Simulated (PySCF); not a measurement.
C$_{4}$H$_{2}$F$_{3}$O$_{2}$, doublet, geometry from GFN2-xTB.

PySCF was given this input:
```python
from pyscf import gto, scf, dft

mol = gto.Mole()
mol.atom = '''
    O     0.82789346    1.23179624    0.36035721
    C     0.28479060    0.17548767    0.04107469
    C     0.94444449   -1.00447552   -0.38586818
    C     2.30150257   -0.89639379   -0.42666776
    O     3.00283525    0.10472525   -0.13516509
    C    -1.25906103    0.06198459    0.09139805
    F    -1.63968948   -0.90302803    0.93919210
    F    -1.75514222   -0.25781263   -1.11120989
    F    -1.83737272    1.19220159    0.47950405
    H     0.40015599   -1.89020288   -0.64832010
    H     2.41379458    0.89616470    0.15978629
'''
mol.basis = 'sto-3g'
mol.spin = 1
mol.verbose = 4
mol.build()

mf = dft.UKS(mol)
mf.xc = 'camb3lyp'
mf.kernel()
```

Q: What does this run give for the nuclear repulsion energy, Mulliken (on the basis functions themselves) charges in atom order, number of basis functions, <S^2>, dipole moment?

A: 
| Property | Result |
|---|---|
| nuclear repulsion energy | 469.0695 Eh |
| Mulliken (on the basis functions themselves) charges in atom order | O1 -0.22, C2 0.12, C3 -0.20, C4 0.15, O5 -0.22, C6 0.33, F7 -0.11, F8 -0.11, F9 -0.10, H10 0.09, H11 0.27 |
| number of basis functions | 47 |
| <S^2> | 0.757 |
| dipole moment | 0.49 D |

These values belong to the state on which the SCF converged, which isn't shown to be the lowest.

Q: Roughly what does it cost on one core?

A: about 25 core-seconds (a rough figure).
